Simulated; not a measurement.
Task: Numerical settings for the curium ion Cm3+, [Rn] 5f7. Method: Dirac Kohn-Sham, BLYP, spin-unpolarised, spherical densities, point nucleus; open shells are shared between the two j in proportion to 2j + 1; computed with a radial shooting solver on a logarithmic mesh with Libxc functionals. The defaults (mesh step 0.008 in ln r, mesh end at 40 bohr or more with all orbitals vanishing there, Anderson mixing 0.5 over 9 steps, residual threshold near 1e-9 with the energy settled to 1e-9 hartree or 1e-11 of itself, here a cap of 50 iterations) give E = -31366.349 hartree and 5f7/2 at -29.615 eV in 15 iterations. Run on one thread of a shared host, so times are rough (Arm Neoverse N1): 0.29 s of CPU time, 0.29 s wall, 15 iterations on 2546 mesh points. One setting is changed at a time: mesh step in ln r 0.08; mesh step in ln r 0.012; mesh step in ln r 0.02; mesh end (bohr) 8; mesh end (bohr) 12; residual threshold 0.01; residual threshold 0.1; mixing 2.5; linear mixing, mixing 0.5; linear mixing, mixing 0.8; mixing history 20; iteration cap 3. Which runs fail to converge, and which converge to a wrong energy?

Result: Not converged within the cap: mesh step in ln r 0.08; linear mixing, mixing 0.8; iteration cap 3. No run marked as converged misses the energy by more than 1 mhartree.
